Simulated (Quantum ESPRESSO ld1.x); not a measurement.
The numbers below are computed, except where a source is named.
Po XXXIV, 51 electrons, occupied as [Kr] 4d10 4f5. Code: ld1.x of Quantum ESPRESSO 7.5. Model: Dirac Kohn-Sham, BLYP, spin-unpolarised, spherical densities, point nucleus; open shells are shared between the two j in proportion to 2j + 1.

Normalised radial functions P(r) = r R(r) (large component), r in bohr:

```
   r/bohr * 4d5/2 (the largest magnitude, 1.84, reaches the edge; | marks zero)
 0.001773                             *
 0.002273                             *
 0.002889                             *
 0.003673                             *
 0.004706                             *
 0.005983                             *
 0.007606                             *
 0.009747                             *
  0.01239                             *
  0.01575                             |*
  0.02018                             |*
  0.02566                             | *
  0.03262                             |   *
   0.0418                             |     *
  0.05314                             |         *
  0.06755                             |            *
  0.08657                             |               *
   0.1101                             |               *
   0.1399                             |           *
   0.1778                             | *
   0.2279                 *           |
   0.2897      *                      |
   0.3683  *                          |
    0.472       *                     |
      0.6                *            |
   0.7628                        *    |
   0.9774                            *|
    1.243                             *
```

4d5/2: eigenvalue -1529.4 eV, 1 radial node at r = 0.185 bohr, <r> = 0.383 bohr, 90 % of the charge inside 0.561 bohr.

Time and hardware: the run behind this took 1.3 s on one thread (processor not recorded).
